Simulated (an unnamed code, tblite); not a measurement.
Cost and result up the ladder for `c1ccc(-c2ccc(-c3cccnc3)nc2)nc1` (29 atoms). Total charge 0; singlet. Geometry: PBE-D4/def2-SVP.

```xyz
29

C     4.4986    2.3806   -2.1591
C     4.7085    1.1444   -1.5320
C     3.6188    0.4778   -0.9610
C     2.3345    1.0671   -1.0311
C     1.1317    0.4217   -0.4488
C     1.1518   -0.8209    0.2167
C    -0.0297   -1.3536    0.7348
C    -1.2389   -0.6369    0.5838
C    -2.5372   -1.1333    1.1056
C    -3.7082   -0.3675    0.9181
C    -4.9251   -0.8437    1.4125
C    -4.9403   -2.0771    2.0864
N    -3.8407   -2.8237    2.2767
C    -2.6796   -2.3578    1.7994
N    -1.2632    0.5553   -0.0546
C    -0.1309    1.0571   -0.5462
N     2.1418    2.2599   -1.6382
C     3.1883    2.8885   -2.1811
H     5.3261    2.9389   -2.6213
H     5.7147    0.7000   -1.4874
H     3.7706   -0.4917   -0.4662
H     2.0890   -1.3841    0.3379
H    -0.0065   -2.3222    1.2526
H    -3.6219    0.5889    0.3820
H    -5.8540   -0.2684    1.2791
H    -5.8859   -2.4850    2.4876
H    -1.8026   -3.0051    1.9787
H    -0.1862    2.0307   -1.0608
H     2.9765    3.8601   -2.6637
```

The unnamed code on 2 threads of AMD EPYC 7R13 on a shared host and a share (18 GiB) of an NVIDIA H100 80GB HBM3; xTB runs through tblite. Times are rough, summed over both states, and most runs start from the orbitals of an earlier one. PBE0-D4/def2-TZVP serves as the yardstick here, not as an exact answer. The other state is a doublet.

The xTB rows come from tblite. Single mean-field runs in def2-TZVP are fitted with def2-universal-jkfit. HOMO above LUMO, or a gap near zero within one spin, warns that the state may not be the lowest or that an electron is smeared out.

Raw xTB energies of ions are shifted by several eV.

```tsv
level	functions	vertical IE (eV)	difference from PBE0-D4/def2-TZVP (eV)	remarks
GFN1-xTB	94	13.29	5.40	–
PBE0-D4/def2-TZVP (with forces)	624	7.90	0.00	–
PBE-D4/def2-TZVP	624	7.73	-0.17	gap within one spin near zero (+1 doublet)
GFN2-xTB	83	12.07	4.17	–
```

Estimate how long each takes.

PBE0-D4/def2-TZVP (with forces) 22 s; PBE-D4/def2-TZVP 24 s. On shared hardware such times vary by a factor of up to 3.

Wall-clock times with 29 atoms in the input: PBE0-D4/def2-TZVP single point in the unnamed code (2 runs), 8 to 14 s each on one NVIDIA H100 GPU, with 2 threads; PBE-D4/def2-TZVP single point in the unnamed code (2 runs), 8 to 16 s each on one NVIDIA H100 GPU, with 2 threads. They ran on 2 threads of AMD EPYC 7R13, plus one NVIDIA H100 GPU. The times give a sense of scale, and aren't a controlled comparison. The machines and some GPUs were shared, and the unnamed code was a development build.
